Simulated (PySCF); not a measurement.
BiBr₂, charge +1, quintet, geometry from GFN2-xTB of the parent state (such geometries of metal compounds can be far from the true shape) (a higher spin typed on purpose: for a closed-shell molecule this is an excited state) (core potentials on Bi).

Here is a job for PySCF.
```python
from pyscf import gto, scf, dft

mol = gto.Mole()
mol.atom = '''
    Bi    0.671282    0.356821    0.221934
    Br   -1.134302    0.941785   -1.434148
    Br   -0.457595   -1.787960    0.907847
'''
mol.basis = 'def2-tzvp'
mol.ecp = {'Bi': 'def2-tzvp'}
mol.charge = 1
mol.spin = 4
mol.verbose = 4
mol.build()

mf = dft.UKS(mol)
mf.xc = 'camb3lyp'
mf = mf.density_fit(auxbasis='def2-universal-jkfit')
mf.kernel()
mf.analyze()
```

Task: Estimate the number of basis functions that DF-CAMB3LYP/def2-TZVP in PySCF returns for this input.

Result: 146

Task: Give the <S^2> at the level DF-CAMB3LYP/def2-TZVP.

Result: 6.017

Task: Give the total energy at the level DF-CAMB3LYP/def2-TZVP.

Result: -5362.659504 Ha

Task: Estimate the nuclear repulsion energy that DF-CAMB3LYP/def2-TZVP returns for this input.

Result: 515.3547 Eh

Task: What is the computed HOMO energy (DF-CAMB3LYP/def2-TZVP)?

Result: -9.71 eV

These values belong to the state on which the SCF converged, which isn't shown to be the lowest.
